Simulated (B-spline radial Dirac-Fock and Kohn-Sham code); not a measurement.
**Ac⁷⁶⁺: scattering cross sections and density moments**

System: Ac⁷⁶⁺, [Ne] 3s2 3p1.

Model: Dirac-Fock densities. Program: a B-spline atomic structure program.

```
Sum of ⟨r⟩                          : 0.9001 bohr
Sum of ⟨r²⟩                         : 0.1015 bohr²
Sum of ⟨1/r⟩                        : 471.04 per bohr
Langevin diamagnetic susceptibility : -0.0804 × 10⁻⁶ cm³/mol
Lamb shielding (α²/3)Σ⟨1/r⟩         : 8361 ppm
```

Coherent scattering is the Thomson cross section weighted by f₀², without anomalous dispersion; incoherent scattering is Klein-Nishina weighted by S. The Lamb formula is the non-relativistic shielding expression. Electron correlation is left out. A dash stands where the photon energy is too low for the impulse approximation behind that column.

```
hν (keV)  coherent (b)  incoherent (b)  incoherent per electron (b)
       2         112.3               –                            –
       5         111.4               –                            –
  8.0478         109.8               –                            –
      10         108.4               –                            –
      20         97.95               –                            –
      30         84.82               –                            –
     100         30.02           3.170                        0.244
     500         2.364           3.314                        0.255
```

Incoherent scattering overtakes coherent scattering between 100 and 500 keV.

Values without a named source are computed, but for edge energies of neutral atoms, which are taken from tables.
